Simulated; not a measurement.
Values are calculated unless marked as measured or tabulated.
Fe, configuration [Ar] 3d6 4s2.

Code: a radial shooting solver on a logarithmic mesh with Libxc functionals. Model: non-relativistic Kohn-Sham, LDA (Slater exchange, Perdew-Wang correlation), spin-polarised, spherical densities, point nucleus; open shells are filled with parallel spins first.

Energy parts (eV):
| part | energy |
|---|---|
| total | -34319.353 |
| kinetic | 34278.059 |
| electron-nucleus | -81732.825 |
| Hartree | 14577.856 |
| exchange-correlation | -1442.443 |

Orbitals (lengths in bohr, moments of r in powers of bohr):
orbital  occ.  eigenvalue (eV)    <1/r>
1s up       1        -6917.234    25.47
1s down     1        -6917.212    25.47
2s up       1        -804.8306    5.448
2s down     1        -802.7792    5.456
2p up       3        -695.3979    5.408
2p down     3        -693.8341    5.416
3s up       1         -92.9317    1.724
3s down     1         -88.8084    1.716
3p up       3         -60.9821    1.601
3p down     3         -56.9550    1.590
3d up       5          -9.3477    1.231
3d down     1          -5.8197    1.172
4s up       1          -5.7109   0.4457
4s down     1          -4.9739   0.4175
4p up       0          -1.5950   0.3106
4p down     0          -1.3198   0.2851
5s up       0          -0.0484  0.09369
5s down     0          -0.0257  0.08033

The highest occupied level is 4s down at -4.974 eV. The density falls to 0.001 e/bohr^3 at r = 4.48 bohr. The electron density at the nucleus is 1.186e+04 e/bohr^3. Spin moment in Bohr magnetons: 4.

The calculation behind this took 0.23 s on one thread (processor not recorded).
